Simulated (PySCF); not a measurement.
## trans-Ti(NH3)2Br4: computed shieldings and shifts

trans-Ti(NH3)2Br4, Br4H6N2Ti.

Geometry:
```tsv
atom	x (Å)	y (Å)	z (Å)
Ti1	-0.004	0.003	0.002
N2	0.021	-0.068	2.181
H3	-0.396	0.779	2.568
H4	0.983	-0.146	2.516
H5	-0.509	-0.877	2.509
N6	-0.013	0.056	-2.178
H7	0.509	0.866	-2.514
H8	-0.970	0.112	-2.528
H9	0.422	-0.793	-2.543
Br10	2.433	-0.116	-0.079
Br11	-2.437	0.127	0.090
Br12	0.118	2.438	0.077
Br13	-0.127	-2.433	-0.079
```

GIAO calculations in PySCF on the PBE0-D3(BJ)/def2-SVP structure: isolated species, non-relativistic, equivalent atoms averaged; basis pcSseg-1 (pcSseg-2 on Ti).

**Question.** Give the isotropic shieldings (ppm) with B3LYP, PBE, PBE0.

**Answer.** 
```json
{"atoms": "Br10/Br11/Br12/Br13", "environment": "bromine bonded to Ti", "B3LYP": "903", "PBE": "883", "PBE0": "1014"}
{"atoms": "Ti1", "environment": "Ti bonded to 4 Br, 2 N", "B3LYP": "-1137", "PBE": "-1122", "PBE0": "-1025"}
{"atoms": "N2/N6", "environment": "nitrogen bonded to Ti, 3 H", "B3LYP": "212.7", "PBE": "213.7", "PBE0": "215.9"}
{"atoms": "H3/H4/H5/H7/H8/H9", "environment": "hydrogen on a nitrogen bonded to Ti", "B3LYP": "27.76", "PBE": "27.74", "PBE0": "27.66"}
{"atoms": "HOMO–LUMO gap (eV)", "environment": "–", "B3LYP": "3.04", "PBE": "1.58", "PBE0": "3.50"}
```

**Question.** And the chemical shifts, against references computed in the same way?

**Answer.** 
```
              atoms  nucleus, reference  B3LYP   PBE  PBE0
Br10/Br11/Br12/Br13           ⁷⁹Br, HBr   1642  1669  1570
                Ti1         ⁴⁹Ti, TiCl4    136   135    85
              N2/N6            ¹⁵N, NH3   50.8  51.4  49.8
  H3/H4/H5/H7/H8/H9             ¹H, TMS   3.63  3.46  3.61
```

**Question.** Which part of the shielding of Br10/Br11/Br12/Br13 depends on the functional?

**Answer.** Diamagnetic: B3LYP 3126, PBE 3126, PBE0 3125 ppm; paramagnetic: B3LYP -2224, PBE -2242, PBE0 -2111 ppm. The diamagnetic part, set mainly by inner electrons, hardly moves; the paramagnetic part goes with low-lying magnetically allowed excitations and carries the spread.

**Question.** What couplings does PBE/pcJ-1 (pcSseg-1 on Br, pcSseg-1 on Ti) (spin–dipole term only in couplings to heteroatoms) give?

**Answer.** ¹J(N2,H3) = -65.9, ²J(H3,H4) = -7.9, ²J(N2,N6) = 3.8 Hz (averaged over equivalent pairs; isotopes ¹⁵N, ¹H).

Relativistic effects, spin–orbit coupling among them, are left out; they matter for Br and for the light atoms bonded to it. The averaged Br atoms aren't alike in the static structure (σ from 893 to 912 ppm); the average presumes fast exchange among these sites. Experimental scales use liquid or dissolved standards, which lie at an offset from isolated NH3 (liquid NH3: subtract about 20 ppm).

Cost: 4 timed runs behind this (inputs of 13 atoms) took 1.9 to 2.9 min of wall time each, on one thread of Arm Neoverse V1. Of these: B3LYP/pcSseg-1 Ti:pcSseg-2 NMR shielding, 1.9 min; PBE0/pcSseg-1 Ti:pcSseg-2 NMR shielding, 2.5 min; PBE/pcSseg-1 Ti:pcSseg-2 NMR shielding, 2.7 min. Each time covers all that its run computed. The hosts were shared with other jobs, which can slow a run.
